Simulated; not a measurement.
All-electron atom: Sn IV in [Kr] 4d10 5s1. All-electron calculation, Dirac Kohn-Sham, PBE, spin-unpolarised, spherical densities, finite nucleus; Fermi nuclear charge, rms radius 4.6519 fm. Program: a radial shooting solver on a logarithmic mesh with Libxc functionals.

Normalised radial functions P(r) = r R(r) (large component), r in bohr:

| r | 4s1/2 | 5p1/2 |
|---|---|---|
| 0.001339 | 0.0710 | 0.0012 |
| 0.002047 | 0.1014 | 0.0021 |
| 0.003153 | 0.1427 | 0.0039 |
| 0.004817 | 0.1929 | 0.0074 |
| 0.007421 | 0.2479 | 0.0142 |
| 0.01134 | 0.2883 | 0.0270 |
| 0.01747 | 0.2789 | 0.0502 |
| 0.02669 | 0.1674 | 0.0860 |
| 0.04078 | -0.0792 | 0.1290 |
| 0.06282 | -0.3869 | 0.1511 |
| 0.09599 | -0.4531 | 0.0934 |
| 0.1479 | 0.0294 | -0.0774 |
| 0.2259 | 0.6746 | -0.2235 |
| 0.348 | 0.3836 | -0.0818 |
| 0.5318 | -0.8250 | 0.2757 |
| 0.8191 | -1.2646 | 0.2781 |
| 1.252 | -0.6020 | -0.2579 |
| 1.928 | -0.0991 | -0.7150 |
| 2.946 | -0.0045 | -0.5831 |
| 4.538 | 0.0000 | -0.1790 |
| 6.934 | 0.0000 | -0.0154 |

4s1/2: eigenvalue -163.33 eV, 3 radial nodes at r = 0.0363, 0.145, 0.403 bohr, <r> = 0.818 bohr, 90 % of the charge inside 1.18 bohr. 5p1/2 (empty): eigenvalue -27.392 eV, 3 radial nodes at r = 0.125, 0.385, 1.05 bohr, <r> = 2.44 bohr, 90 % of the charge inside 3.54 bohr.

Cost: the run behind this needed 0.18 s on one thread of Arm Neoverse N1. The host was shared with other jobs.
